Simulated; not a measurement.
One change: `CC(F)[SiH2]F` becomes `BC(C)F`.

PBE0-D4/def2-TZVP geometries, multiplicity 1. Each molecule was computed in one conformer, which needn't be the lowest.

| property | `CC(F)[SiH2]F` |
| --- | --- |
| size of the dipole moment (ωB97M-V/def2-TZVPP) / D | 2.21 |
| HOMO energy (B3LYP/def2-TZVPP) / eV | -8.28 |
| HOMO–LUMO gap (ωB97M-V/def2-TZVPP) / eV | 12.53 |
| LUMO energy (ωB97M-V/def2-TZVPP) / eV | 1.77 |
| HOMO–LUMO gap (B3LYP/def2-TZVPP) / eV | 8.11 |
| LUMO energy (PBE0/def2-TZVPP) / eV | 0.08 |

**Question.** What does the change do to each property? (Estimate.)

**Answer.** The program gave:
```
                                          property  `BC(C)F`  shift
size of the dipole moment (ωB97M-V/def2-TZVPP) / D      1.82  -0.39
               HOMO energy (B3LYP/def2-TZVPP) / eV     -8.46  -0.18
           HOMO–LUMO gap (ωB97M-V/def2-TZVPP) / eV     11.24  -1.29
             LUMO energy (ωB97M-V/def2-TZVPP) / eV      0.20  -1.57
             HOMO–LUMO gap (B3LYP/def2-TZVPP) / eV      6.49  -1.62
                LUMO energy (PBE0/def2-TZVPP) / eV     -1.71  -1.79
```

With PBE0 the HOMO falls by 0.19 eV and the LUMO falls by 1.79 eV, so the gap narrows by about 1.60 eV. PBE moves the HOMO by -0.10 eV and ωB97M-V by -0.28 eV. Dipoles are sizes alone; their direction can turn.

B3LYP here is the variant with VWN-RPA as its local correlation; programs differ in this.

Positive LUMOs are unbound, so they and the gaps depend on the basis.

Wall times of runs on species here (10 to 11 atoms): PBE0-D4/def2-TZVPP single point (2 runs), 2.1 to 2.3 s each on 2 to 4 threads; B97M-V/def2-TZVPP single point, 8 s on 2 threads; wB97M-V/def2-TZVPP single point (2 runs), 9 s each on 2 to 4 threads; PBE0-D4/def2-TZVP relaxation (2 runs), 19 to 32 s each on 2 to 4 threads; PBE0-D4/def2-TZVP vibrational analysis, 99 s on 2 threads. The processor was Arm Neoverse V2. The hosts were shared, and the program was a development build.
